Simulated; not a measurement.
# Abstraction of H: C2H3N + GeH(CH3)2 → C2H2N + GeH2(CH3)2

Gas-phase species: C2H3N (acetonitrile) `CC#N`, singlet; GeH(CH3)2, doublet; C2H2N `[CH2]C#N`, doublet; GeH2(CH3)2, singlet. A radical takes H: the energy is the difference in strength between the C–H bond broken and the Ge–H bond made.

Shapes, held fixed at every level: PBE0-D4/def2-TZVP. Programs: an electronic-structure code. The zero-point and thermal change to 298 K, harmonic and unscaled (PBE0-D4/def2-TZVP), is -13.3 kJ/mol.

```
                level                    kind  ΔH(298 K) (kJ/mol) core time (sum over the molecules)
          HF/def2-SVP            Hartree–Fock               +10.3                                  –
        HF/def2-TZVPP            Hartree–Fock               +11.3                                  –
     SPW92/def2-TZVPP                     LDA               +44.6                               11 s
  BHLYP-D4/def2-TZVPP           global hybrid               +29.4                               30 s
   PBE0-D4/def2-TZVPP           global hybrid               +37.8                               27 s
r2SCAN0-D4/def2-TZVPP           global hybrid               +28.1                               45 s
   wB97M-V/def2-TZVPP  range-separated hybrid               +43.3                               84 s
    B2PLYP/def2-TZVPP           double hybrid               +40.2                               41 s
```

B2PLYP/def2-TZVPP gives ΔH(298 K) = +40.2 kJ/mol; the levels span +10.3 to +44.6. The median of the levels is +33.6. No measured value is set beside it here. Spin contamination: C2H2N (⟨S²⟩ up to 0.93). Open shells run unrestricted. Relativity is left out for Ge. Outer-core shells of Ge are correlated, in sets that cover them unevenly. Core time is wall time times threads, on shared x86 and Arm servers, and rough.

Cost: 36 timed runs behind this (inputs of 5 to 11 atoms) took 0.25 s to 4.5 min of wall time each (median 4.3 s), on 2 to 4 threads of Arm Neoverse V1 or Intel Xeon Platinum 8488C (where recorded), plus one NVIDIA H100 GPU for one of the runs. For example: PBE0-D4/def2-TZVPP single point (4 runs), 0.55 to 5.5 s each on 2 to 4 threads; PBE0-D4/def2-TZVP vibrational analysis (4 runs), 12 s to 4.2 min each on 2 to 4 threads. This isn't a like-for-like benchmark. Some hosts and some GPUs were shared with other jobs. The program was a development build.
